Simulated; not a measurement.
An input meant for AlMe2Cl (C₂H₆AlCl) (charge 0, singlet).

```yaml
crystal:
  periodic: [false, false, false]
  atoms:
    - {symbol: Al, position_ang: [-0.320995, -0.548957, -0.001108]}
    - {symbol: C, position_ang: [1.634524, -0.639120, -0.001824]}
    - {symbol: H, position_ang: [2.046122, -0.188134, 0.927157]}
    - {symbol: H, position_ang: [2.058061, -0.056379, -0.848056]}
    - {symbol: H, position_ang: [2.013798, -1.677834, -0.073600]}
    - {symbol: C, position_ang: [-1.357700, 1.111603, 0.005474]}
    - {symbol: H, position_ang: [-1.195662, 1.674739, -0.939313]}
    - {symbol: H, position_ang: [-1.032286, 1.781362, 0.830294]}
    - {symbol: H, position_ang: [-2.446312, 0.933919, 0.112018]}
    - {symbol: Cl, position_ang: [-1.399560, -2.391199, -0.011031]}
basis:
  gaussian: {orbitals: cc-pVDZ}
magnetization: {spin_polarized: true, initial_magnetization: 4}
hamiltonian: {xc: {name: B97}}
scf: {lower_state_search: off}
output: {forces: true}
```

```sh
$ dft run in.yaml --threads 4 --pin off --events-out ev --progress --plain --max-ram 3916MiB
```

Output, abridged:

```
Functional definition: B97
  name "B97"
  cite "Becke, J. Chem. Phys. 107, 8554 (1997) doi:10.1063/1.475007"
  parameter cx = 0.1943
  parameter cx0 = 0.8094
  parameter cx1 = 0.5073
  parameter cx2 = 0.7481
  parameter css0 = 0.1737
  parameter css1 = 2.3487
  parameter css2 = -2.4868
  parameter cos0 = 0.9454
  parameter cos1 = 0.7471
  parameter cos2 = -4.5961
  exchange = spin_sum(e_x_unif_s*poly(b97_u_x, cx0, cx1, cx2)) + cx*exact_x
  correlation = spin_sum(e_c_pw_same_spin*poly(b97_u_same, css0, css1, css2))
      + integral(e_c_pw_opposite_spin*poly(b97_u_opposite, cos0, cos1, cos2))
these checks for a lower state are left out or cut short: stability, starts, cluster_reference, orbital_swaps, neighbouring_geometries, increment
896 factors; integrals over basis functions are off by at most 1.0e-3 eV
mean field evaluation 1: about -21254.8549 eV, gradient 5.5e1 eV
mean field evaluation 2: about -21175.6630 eV, gradient 1.2e2 eV
mean field evaluation 4: about -21277.4899 eV, gradient 9.9e0 eV
mean field evaluation 8: about -21278.5783 eV, gradient 6.4e-1 eV
mean field evaluation 16: about -21278.5839 eV, gradient 5.4e-3 eV
mean field evaluation 32: about -21278.5977 eV, gradient 2.7e-5 eV
mean field -21278.59769512 eV, -781.9740421440 hartree, gradient 1.9e-6 eV, S^2 6.007035; 0 other end points of the search recorded, 0 dependent functions left out
the calculation of the forces begins
reference -21278.59773815 eV, -781.9740437254 hartree; 26, 22 occupied and 68, 72 virtual orbitals, 896 factors
Total energy: -21278.59773815 eV, -781.9740437254 hartree
Atom 0 at    -0.320995    -0.548957    -0.001108 Å, force    -0.233319    -0.395720    -0.301337 eV/Å
Atom 1 at     1.634524    -0.639120    -0.001824 Å, force     5.920815     0.162316     0.257313 eV/Å
Atom 2 at     2.046122    -0.188134     0.927157 Å, force    -0.672580    -0.017018     0.381075 eV/Å
Atom 3 at     2.058061    -0.056379    -0.848056 Å, force    -0.776801     0.064503    -0.455092 eV/Å
Atom 4 at     2.013798    -1.677834    -0.073600 Å, force    -0.814135    -0.188546    -0.033656 eV/Å
Atom 5 at    -1.357700     1.111603     0.005474 Å, force    -2.763546     5.222728     0.038091 eV/Å
Atom 6 at    -1.195662     1.674739    -0.939313 Å, force     0.377431    -0.661941    -0.427363 eV/Å
Atom 7 at    -1.032286     1.781362     0.830294 Å, force     0.376511    -0.592783     0.420587 eV/Å
Atom 8 at    -2.446312     0.933919     0.112018 Å, force     0.234359    -0.783398     0.073855 eV/Å
Atom 9 at    -1.399560    -2.391199    -0.011031 Å, force    -1.648735    -2.810141     0.046527 eV/Å
Dipole moment:     0.277813     0.475258    -0.036182 e Å
Checks for a lower state left out: stability, starts, cluster_reference, orbital_swaps, neighbouring_geometries, increment
```

In this input the spin is set far too high (4 unpaired electrons typed, 0 in the singlet as meant). The calculation finished and met its thresholds. The result belongs to that input, not to the species as meant.

Cost: the calculation behind this (10 atoms in its input) took 6.5 s on 4 threads of Arm Neoverse V1. The host was shared, and the program was a development build.
